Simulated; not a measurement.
The numbers below are computed, except where a source is named.
Problem. Excited configurations of Cm XXIX: one electron is placed in a higher orbital outside [Kr] 4d10 4f14 5s2 5p5. The ground configuration is [Xe] 4f14. Level of theory: scalar-relativistic Kohn-Sham, r2SCAN, spin-polarised, spherical densities, finite nucleus; open shells are filled with parallel spins first (spin-orbit coupling, left out, can overturn this in heavy ions); meta-GGA in the generalised Kohn-Sham scheme; Fermi nuclear charge, rms radius 5.8153 fm (a radial shooting solver on a logarithmic mesh with Libxc functionals). Excitation = E - E(ground); binding = E(ion) - E, where the ion is the core of charge +29; n* = 29/sqrt(2 binding) in atomic units. These energies are relativistic, and a one-electron ion of charge +29 with no core already has n* below n in this formula (scalar-relativistic equation, point nucleus: 5d 4.994, 5f 4.997, 6s 5.980, 6p 5.988, 6d 5.994, 6f 5.996, 7s 6.980, 7p 6.987, 7d 6.993, 7f 6.996). The quantum defect is therefore taken as that value minus n*, so that it holds no relativistic shift of the bare ion.

| outer orbital | excitation (eV) | binding (eV) | n* | quantum defect | eigenvalue (eV) | <r> (bohr) |
|---|---|---|---|---|---|---|
| 5d | 146.10 | 783.60 | 3.821 | 1.173 | -768.33 | 0.6851 |
| 5f | 297.40 | 632.30 | 4.254 | 0.743 | -618.21 | 0.7408 |
| 6s | 317.56 | 612.13 | 4.324 | 1.657 | -604.05 | 0.9821 |
| 6p | 381.89 | 547.81 | 4.570 | 1.418 | -540.27 | 1.067 |
| 6f | 522.04 | 407.65 | 5.298 | 0.698 | -400.35 | 1.260 |
| 7s | 527.42 | 402.27 | 5.333 | 1.646 | -396.80 | 1.487 |
| 7p | 563.02 | 366.68 | 5.586 | 1.401 | -361.80 | 1.596 |
| 7d | 602.31 | 327.38 | 5.912 | 1.081 | -322.78 | 1.723 |
| 7f | 642.64 | 287.06 | 6.314 | 0.682 | -282.60 | 1.867 |

Estimate the row for 6d.

Solution. excitation (eV) 451.04; binding (eV) 478.66; n* 4.889; quantum defect 1.105; eigenvalue (eV) -471.24; <r> (bohr) 1.159. The Delta-SCF ionisation energy is 929.69 eV (NIST Atomic Spectra Database: 910 eV, theoretical). Self-interaction in the functional shifts the binding energies and quantum defects, so they are the method's values and not measured ones. Open shells are spherical and high-spin; term and fine-structure splittings are not resolved. Spin-orbit splitting is averaged out at the scalar-relativistic level.

Time and hardware: 12 timed runs behind this needed 0.24 to 0.29 s of wall time each (median 0.27 s), on one thread (processor not recorded).
